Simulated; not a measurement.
Computed with an electronic-structure code on PBE0-D4/def2-TZVP structures; ΔE is electronic, products minus reactants. CCSD(T)/CBS is the MP2 limit (def2-TZVPP, def2-QZVPP) plus CCSD(T) − MP2 in def2-TZVPP, frozen cores. Functionals use def2-TZVPP. B3LYP here is the variant with VWN-RPA as its local correlation; programs differ in this. HSE06 is defined as in plane-wave codes. For Ge outer-core shells are correlated without core-valence functions, which leaves a few kJ/mol of doubt a bond. Scalar relativity is left out up to krypton. Each species was taken in one conformer, which may not be the lowest.

Reaction (cleavage of the B–Ge bond): `C[B](F)[GeH2][Cl]` + `BNC` → `BN(C)B(C)F` + `[Cl][GeH3]`

| level | ΔE (kJ/mol) | difference from CCSD(T)/CBS |
| --- | --- | --- |
| PBE-D4 | -82.5 | 15.2 |
| revPBE-D4 | -84.7 | 13.0 |
| BLYP-D4 | -87.6 | 10.1 |
| r2SCAN-D4 | -94.8 | 2.9 |
| B97M-V | -101.1 | -3.4 |
| PBE0-D4 | -90.9 | 6.8 |
| B3LYP-D4 | -93.9 | 3.8 |
| r2SCANh-D4 | -96.7 | 1.0 |
| r2SCAN0-D4 | -99.4 | -1.7 |
| HSE06-D4 | -90.6 | 7.1 |
| BHLYP-D4 | -102.9 | -5.2 |
| CAM-B3LYP-D4 | -99.6 | -1.9 |
| ωB97X-V | -96.6 | 1.1 |
| ωB97M-V | -99.0 | -1.3 |
| B2PLYP | -97.2 | 0.5 |
| PBE-QIDH | -99.7 | -2.0 |
| PBE | -80.9 | 16.8 |
| revPBE | -75.5 | 22.2 |
| BLYP | -83.5 | 14.2 |
| r2SCAN | -94.3 | 3.4 |
| PBE0 | -89.7 | 8.0 |
| B3LYP | -91.7 | 6.0 |
| r2SCANh | -96.2 | 1.5 |
| HSE06 | -89.7 | 8.0 |
| BHLYP | -102.9 | -5.2 |
| CAM-B3LYP | -98.7 | -1.0 |
| LC-ωPBE | -93.0 | 4.7 |
| HF/def2-SVP | -118.6 | -20.9 |
| MP2/def2-SVP | -115.1 | -17.4 |
| CCSD/def2-SVP | -111.3 | -13.6 |
| CCSD(T)/def2-SVP | -110.9 | -13.2 |
| HF/def2-TZVPP | -110.8 | -13.1 |
| MP2/def2-TZVPP | -103.2 | -5.5 |
| SCS-MP2/def2-TZVPP | -103.1 | -5.4 |
| CCSD/def2-TZVPP | -100.9 | -3.2 |
| CCSD(T)/def2-TZVPP | -99.9 | -2.2 |
| HF/def2-QZVPP | -112.6 | -14.9 |
| MP2/def2-QZVPP | -102.6 | -4.9 |
| MP2/CBS(def2) | -101.0 | -3.3 |
| CCSD/CBS(def2) | -98.7 | -1.0 |
| CCSD(T)/CBS | -97.7 | 0 |

Largest T1 diagnostic among the species: 0.012.

At CCSD(T), def2-SVP lies −13.2 kJ/mol from the extrapolated value and def2-TZVPP −2.2 kJ/mol. From PBE to PBE0 (25 % exact exchange), in def2-TZVPP and without D4, ΔE moves by −8.8 kJ/mol.

CCSD(T)/CBS has its own doubt, a few kJ/mol and more with outer-core shells, so smaller differences from it don't rank the levels.

Wall times of runs on species here (5 to 14 atoms): revPBE-D4/def2-TZVPP single point (4 runs), 0.75 to 2.9 s each; BHLYP-D4/def2-TZVPP single point (4 runs), 0.85 to 4 s each; B3LYP-D4/def2-TZVPP single point (4 runs), 1.1 to 6.5 s each; CCSD(T)/def2-SVP single point (4 runs), 0.6 to 14 s each; wB97M-V/def2-TZVPP single point (4 runs), 3 to 15 s each; CCSD(T)/def2-TZVPP single point (4 runs), 4.3 s to 19 min each. They ran on 2 to 4 threads of Arm Neoverse V1 or Arm Neoverse V2 (where recorded). Some hosts were shared, and the program was a development build.
